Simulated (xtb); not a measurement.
Input for xtb (the radical Sb(CH3)2, deliberately set to a sextet, an excited state; its ground state is a doublet):
```
$ xtb mol.xyz --gfn 0 --chrg 0 --uhf 5 --json

# file mol.xyz
9

Sb     0.27142244    -0.02924782     0.31902923
C      0.47776629     0.26539580    -1.83488527
H      1.52467652     0.35027894    -2.09945736
H     -0.03861369     1.17178323    -2.13032096
H      0.04476422    -0.57752684    -2.36162937
C     -1.90478649    -0.11162358     0.15756945
H     -2.19177955    -0.93144149    -0.49127743
H     -2.27515745     0.81786858    -0.25996902
H     -2.34431331    -0.26195687     1.13605841
```

### Question
Predict the total energy from GFN0-xTB (xtb).

### Answer
-9.6495 Eh

### Question
What is the computed partial charges in atom order (GFN0-xTB)?

### Answer
Sb1 0.27, C2 -0.53, H3 0.13, H4 0.14, H5 0.14, C6 -0.53, H7 0.14, H8 0.14, H9 0.13
